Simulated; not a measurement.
Cl$_{3}$Ga, singlet, at a GFN2-xTB geometry (such geometries of metal compounds can be far from the true shape); the program with HF/6-31G*.

This input is right and runs as meant.

The program was given this input:
Input:
```yaml
crystal:
  periodic: [false, false, false]
  atoms:
    - {symbol: Ga, position_ang: [0.00000000, 0.00000000, -0.00000000]}
    - {symbol: Cl, position_ang: [-1.75999983, -1.10581726, -0.20820478]}
    - {symbol: Cl, position_ang: [0.10032532, 1.95214694, -0.73677512]}
    - {symbol: Cl, position_ang: [1.65967451, -0.84632969, 0.94497990]}
basis:
  gaussian:
    orbitals: 6-31G*
hamiltonian:
  xc: hf
```

It converges to -3301.59057 Eh.

Edit:
```diff
   xc: hf
+total_charge: 1
```

Q: What does the program do after this edit?

A: The charge was typed as 1. The run ends without an error, but with the wrong result: -3301.16791 Eh against -3301.59057 Eh for the correct input (265.2 kcal/mol). Signs: <S^2> 0.75 in place of 0.00.

Edit:
```diff
   xc: hf
+scf: {max_iter: 200}
```

Q: Predict the outcome of the edited job.

A: A plane-wave key was typed in a Gaussian-basis run. The program stops before any SCF cycle: `Error: invalid value for 'basis.gaussian': such a run doesn't read scf.max_iter; remove what it names`.

Edit:
```diff
-    - {symbol: Cl, position_ang: [-1.75999983, -1.10581726, -0.20820478]}
+    - {symbol: Cl, position_ang: [-0.52799995, -0.33174518, -0.06246143]}
```

Q: What happens when this is run?

A: Two atoms were placed far too close. The run ends without an error, but with the wrong result: -3281.57738 Eh against -3301.59057 Eh for the correct input (20.01 Eh).

Edit:
Input:
```diff
   gaussian:
-    orbitals: 6-31G*
+  orbitals: 6-31G*
 hamiltonian:
```

Q: Predict the outcome of the edited job.

A: The block under gaussian lost its indent. The program stops before any SCF cycle: `Error: YAML parse error: error: line 9 column 11: 'gaussian:' is empty; name the basis at 'orbitals', or remove the key`.
